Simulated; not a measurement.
The numbers below are computed, except where a source is named.
Species: Mc. Configuration: [Rn] 5f14 6d9.75 7s2 7p3 7d0.25 (fractional occupations, a model configuration). Code: a radial shooting solver on a logarithmic mesh with Libxc functionals. Model: Dirac Kohn-Sham, exchange-only LDA, spin-unpolarised, spherical densities, point nucleus; open shells are shared between the two j in proportion to 2j + 1.

Spin-orbit splittings of the eigenvalues, e(l+1/2) - e(l-1/2), with zeta = 2 splitting/(2l+1) and mean radii in bohr:

shell  occ.  splitting (eV)  zeta (eV)  <r> j=l-1/2  <r> j=l+1/2
2p        6           12740       8496      0.02919      0.04326
3p        6            3100       2067      0.09341       0.1185
3d       10           505.2      202.1       0.1008       0.1075
4p        6           891.6      594.4       0.2130       0.2586
4d       10           137.9      55.16       0.2496       0.2613
4f       14           40.94      11.70       0.2402       0.2457
5p        6           261.4      174.3       0.4344       0.5227
5d       10           35.81      14.32       0.5492       0.5745
5f       14           7.934      2.267       0.6509       0.6662
6p        6           58.36      38.90       0.9127        1.136
6d     9.75           4.988      1.995        1.416        1.518
6f        0       4.459e-08  1.274e-08        40.83        40.83
7p        3           5.510      3.673        2.470        3.527
7d     0.25       0.0006442  0.0002577        28.38        28.56

Timing: the run behind this took 0.3 s of wall time on one thread (processor not recorded).
